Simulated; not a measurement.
Reactions of C₂H₁₀AlNSi (`CC[N]([AlH2])[SiH3]`).

Gas-phase electronic energies from the program, PBE0-D4/def2-TZVP geometries. CCSD(T)/CBS adds triple-zeta CCSD(T) − MP2 to the extrapolated MP2 energy (def2 sets, frozen cores). This one scheme is used for every species. Double bonds are as drawn, so ΔE can hold a change between cis and trans. Functionals use def2-TZVPP. B3LYP here is the variant with VWN-RPA as its local correlation; programs differ in this. Elements past krypton have def2 core potentials. For Ge, I outer-core shells are correlated without core-valence functions, which leaves a few kJ/mol of doubt a bond. Scalar relativity is left out up to krypton. One conformer a species, not always the lowest. Close contacts that the SMILES don't draw, and that count in the energies: Al···F 2.14 Å in `FC[BH][AlH2]`.

| reaction | ωB97X-V (eV) | B3LYP-D4 (eV) | PBE0-D4 (eV) | B2PLYP (eV) | CCSD(T)/CBS(def2) (eV) |
| --- | --- | --- | --- | --- | --- |
| `CC[N]([AlH2])[SiH3]` + HI → `[SiH3]I` + `CC[NH][AlH2]` | -0.38 | -0.35 | -0.43 | -0.41 | -0.39 |
| `CC[N]([AlH2])[SiH3]` + `[SH][GeH]` → `C[CH2][Ge][SH]` + `[AlH2][NH][SiH3]` | -0.61 | -0.62 | -0.64 | -0.68 | -0.71 |
| `CC[N]([AlH2])[SiH3]` → `C[SiH](C)[AlH][NH2]` | -0.63 | -0.63 | -0.79 | -0.65 | -0.66 |
| `CC[N]([AlH2])[SiH3]` + `CBCF` → `FC[BH][AlH2]` + `CCN(C)[SiH3]` | 1.95 | 2.03 | 1.96 | 2.07 | 2.02 |
| `CC[N]([AlH2])[SiH3]` + `C[SiH2]N(C)C` → `C[SiH2][N](C)[AlH2]` + `CCN(C)[SiH3]` | 0.01 | 0.01 | 0.02 | 0.01 | 0.02 |
| `CC[N]([AlH2])[SiH3]` + `C[N]([SiH3])[ZnH]` → `[SiH3][N]([SiH3])[ZnH]` + `CC[N](C)[AlH2]` | -0.32 | -0.31 | -0.34 | -0.32 | -0.34 |
| `CC[N]([AlH2])[SiH3]` + `C[N](C)[AlH2]` → `C[N]([AlH2])[AlH2]` + `CCN(C)[SiH3]` | 0.20 | 0.21 | 0.21 | 0.21 | 0.21 |
| `CC[N]([AlH2])[SiH3]` + dimethylamine → `C[N](C)[AlH2]` + `CCN[SiH3]` | 0.04 | 0.03 | 0.04 | 0.01 | 0.06 |
| `CC[N]([AlH2])[SiH3]` + `C/N=C/Cl` → `[SiH3]/N=C/Cl` + `CC[N](C)[AlH2]` | 0.19 | 0.16 | 0.18 | 0.16 | 0.20 |
| `CC[N]([AlH2])[SiH3]` → `[CH3][AlH][NH][SiH2]C` | -1.28 | -1.30 | -1.33 | -1.37 | -1.34 |

Largest T1 diagnostic: 0.015, for `[SH][GeH]`.

Wall-clock times of runs on species here (2 to 16 atoms): PBE0-D4/def2-TZVPP single point (23 runs), 0.35 to 10 s each on 2 to 4 threads, plus one NVIDIA H100 GPU for one of the runs; PBE0-D4/def2-TZVP vibrational analysis (21 runs), 3.6 s to 5.6 min each on 2 to 4 threads, plus one NVIDIA H100 GPU for one of the runs. They ran on various AMD EPYC, Arm Neoverse and Intel Xeon processors (where recorded). Some hosts and some GPUs were shared, and the program was a development build.
